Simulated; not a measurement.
The same group exchange along the group O, S, Te.

Computed with an electronic-structure code on PBE0-D4/def2-TZVP structures; ΔE is electronic, products minus reactants. CBS: MP2 limit from def2 TZ/QZ plus the TZ coupled-cluster correction, frozen cores. Functionals use def2-TZVPP. Elements past krypton have def2 core potentials. For Te outer-core shells are correlated without core-valence functions, which leaves a few kJ/mol of doubt a bond. One conformer a species, not always the lowest.

```
                                                                           reaction  CCSD(T)/CBS(def2) (kcal/mol)
        `OC[SiH2][SiH3]` + `CC[CH](F)[AlH2]` → `F[CH]([AlH2])[SiH2][SiH3]` + `CCCO`                          -4.3
        `[SiH3][SiH2]CS` + `CC[CH](F)[AlH2]` → `F[CH]([AlH2])[SiH2][SiH3]` + `CCCS`                           1.0
`[SiH3][SiH2]C[TeH]` + `CC[CH](F)[AlH2]` → `F[CH]([AlH2])[SiH2][SiH3]` + `CCC[TeH]`                             ?
```

Task: Fill in the missing values. (An estimate is asked.)

Result: The calculation gave: `[SiH3][SiH2]C[TeH]` + `CC[CH](F)[AlH2]` → `F[CH]([AlH2])[SiH2][SiH3]` + `CCC[TeH]`: +4.8 kcal/mol.

Largest T1 diagnostic: 0.013, for `F[CH]([AlH2])[SiH2][SiH3]`.

Wall times of runs on species here (12 to 13 atoms): PBE0-D4/def2-TZVPP single point (8 runs), 2 to 4.1 s each; CCSD(T)/def2-TZVPP single point (8 runs), 53 s to 4.1 min each. They ran on 2 to 4 threads of various AMD EPYC, Arm Neoverse and Intel Xeon processors (where recorded). Some hosts were shared with other jobs. The program was a development build.
